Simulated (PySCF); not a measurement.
Geometries of 6 isomers of C5H6F2, from PBE0-D3(BJ)/def2-SVP geometry optimisation, gas phase in PySCF 2.14.0. One conformer each, no zero-point energy, no frequencies.

Question: Which isomer lies lowest at this level?
A.
```xyz
13
angstrom
C     -2.018   -0.125   -0.026
C     -0.669    0.455   -0.138
C      0.221    1.296   -0.581
F      0.488    2.322   -1.351
C      0.749    0.330    0.356
C      1.664   -0.828    0.061
F      0.992    0.760    1.654
H     -2.355   -0.099    1.022
H     -2.744    0.425   -0.641
H     -2.016   -1.180   -0.343
H      1.454   -1.661    0.749
H      1.533   -1.179   -0.971
H      2.714   -0.533    0.205
```
B.
```xyz
13
angstrom
C     -1.306    0.952   -0.782
C     -0.574    0.398    0.418
F     -1.507   -0.037    1.343
C      0.333   -0.760    0.079
C      1.531   -1.118    0.982
C      1.768   -0.587   -0.168
F      2.634   -0.173   -1.052
H     -0.595    1.363   -1.514
H     -1.891    0.159   -1.272
H     -1.997    1.751   -0.476
H      0.026    1.189    0.905
H     -0.212   -1.584   -0.418
H      1.805   -1.561    1.933
```
C.
```xyz
13
angstrom
F     -1.396    1.352   -0.716
C     -1.722    0.058   -0.400
C     -0.471   -0.799   -0.434
F     -0.882   -2.102   -0.227
C      0.534   -0.400    0.613
C      2.009   -0.409    0.347
C      1.453    0.762    0.385
H     -2.462   -0.322   -1.124
H     -2.171    0.033    0.609
H     -0.013   -0.728   -1.437
H      0.163   -0.602    1.634
H      2.893   -1.033    0.240
H      1.509    1.845    0.323
```
D.
```xyz
13
angstrom
C     -2.321    0.068   -0.012
C     -1.161   -0.511   -0.314
C      0.019    0.226   -0.867
F      0.494   -0.420   -1.982
C      1.130    0.326    0.143
C      2.339   -0.209    0.042
F      0.754    1.041    1.205
H     -3.149   -0.498    0.422
H     -2.484    1.137   -0.180
H     -0.995   -1.580   -0.137
H     -0.281    1.252   -1.152
H      3.076   -0.076    0.834
H      2.592   -0.779   -0.851
```
E.
```xyz
13
angstrom
C     -2.350    0.471    0.800
C     -1.067    0.114    0.657
C     -0.304    0.349   -0.551
F     -0.967    0.956   -1.540
C      0.985    0.022   -0.768
C      1.934   -0.649    0.150
F      1.517    0.325   -1.954
H     -2.893    0.967   -0.008
H     -2.885    0.275    1.731
H     -0.543   -0.381    1.478
H      1.481   -0.884    1.119
H      2.298   -1.586   -0.303
H      2.812   -0.005    0.320
```
F.
```xyz
13
angstrom
C      2.046   -0.289   -1.294
C      1.262   -0.509   -0.272
C      0.473   -0.729    0.748
C     -0.888   -0.115    0.926
C     -1.348    0.829   -0.151
F     -0.901    0.534    2.127
F     -1.792   -1.130    1.050
H      2.774    0.528   -1.283
H      1.999   -0.919   -2.188
H      0.782   -1.401    1.558
H     -0.671    1.689   -0.216
H     -2.358    1.177    0.104
H     -1.374    0.317   -1.121
```

Answer: E. That is `C=C/C(F)=C(\C)F`, 4.1 kcal/mol below the next.

| SMILES | atoms numbered as above | E (Eh) | relative (kcal/mol) | relative (kJ/mol) | dipole (D) |
| --- | --- | --- | --- | --- | --- |
| C=C/C(F)=C(\C)F | [CH2:1]=[CH:2]/[C:3]([F:4])=[C:5](\[CH3:6])[F:7] | -393.06919 | 0.0 | 0.0 | 2.65 |
| C=C=CC(C)(F)F | [CH2:1]=[C:2]=[CH:3][C:4]([CH3:5])([F:6])[F:7] | -393.06270 | 4.1 | 17.1 | 2.52 |
| C=C[C@H](F)C(=C)F | [CH2:1]=[CH:2][C@H:3]([F:4])[C:5](=[CH2:6])[F:7] | -393.05753 | 7.3 | 30.6 | 0.78 |
| CC1=C(F)[C@@]1(C)F | [CH3:1][C:2]1=[C:3]([F:4])[C@@:5]1([CH3:6])[F:7] | -393.03447 | 21.8 | 91.2 | 2.44 |
| C[C@@H](F)[C@@H]1C=C1F | [CH3:1][C@@H:2]([F:3])[C@@H:4]1[CH:5]=[C:6]1[F:7] | -393.01472 | 34.2 | 143.0 | 0.84 |
| FC[C@H](F)C1C=C1 | [F:1][CH2:2][C@H:3]([F:4])[CH:5]1[CH:6]=[CH:7]1 | -393.01300 | 35.3 | 147.5 | 0.97 |

As drawn, the highest has a three-membered ring, which the lowest lacks.

Time and hardware: 6 timed runs behind this (PBE0-D3(BJ)/def2-SVP geometry optimisation; inputs of 13 atoms) took 52 to 94 s of wall time each (median 73 s), on one thread of various Arm Neoverse processors. The hosts were shared, so the times are rough.
